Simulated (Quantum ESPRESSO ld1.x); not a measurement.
The numbers below are computed, except where a source is named.
Lr73+, 30 electrons, occupied as [Ar] 3d10 4s2 (the NIST ground configuration). Level of theory: scalar-relativistic Kohn-Sham, LDA (Slater exchange, Perdew-Wang correlation), spin-polarised, spherical densities, point nucleus (ld1.x of Quantum ESPRESSO 7.5).

Radial electron density D(r) = 4 pi r^2 rho(r):

```
   r/bohr * D(r) (the largest magnitude, 203, reaches the edge; | marks zero)
 0.001232 |             *
  0.00139 |               *
 0.001567 |                 *
 0.001752 |                   *
 0.001976 |                      *
  0.00221 |                        *
 0.002492 |                           *
 0.002787 |                             *
 0.003143 |                                *
 0.003515 |                                  *
 0.003963 |                                    *
 0.004468 |                                      *
 0.004998 |                                       *
 0.005635 |                                         *
 0.006303 |                                         *
 0.007107 |                                         *
 0.007949 |                                        *
 0.008962 |                                       *
  0.01002 |                                      *
   0.0113 |                                    *
  0.01274 |                                   *
  0.01425 |                                  *
  0.01607 |                                   *
  0.01798 |                                    *
  0.02027 |                                       *
  0.02267 |                                          *
  0.02556 |                                               *
  0.02859 |                                                  *
  0.03223 |                                                     *
  0.03634 |                                                      *
  0.04065 |                                                     *
  0.04583 |                                                 *
  0.05127 |                                             *
   0.0578 |                                         *
  0.06465 |                                       *
   0.0729 |                                        *
  0.08153 |                                          *
  0.09193 |                                             *
   0.1037 |                                               *
   0.1159 |                                             *
   0.1307 |                                       *
   0.1462 |                               *
   0.1648 |                      *
   0.1844 |               *
   0.2079 |         *
   0.2325 |      *
   0.2622 |   *
   0.2956 |  *
   0.3306 |*
   0.3728 |*
    0.417 *
   0.4701 *
   0.5259 *
   0.5929 *
   0.6632 *
```

D(r) has 3 maxima, at r = 0.00656, 0.0355, 0.103 bohr, and minima at 0.0146, 0.0668 bohr, inside which lie 1.83, 10.80 electrons.

Time and hardware: the calculation behind this took 1.2 s of wall time on one thread (processor not recorded).
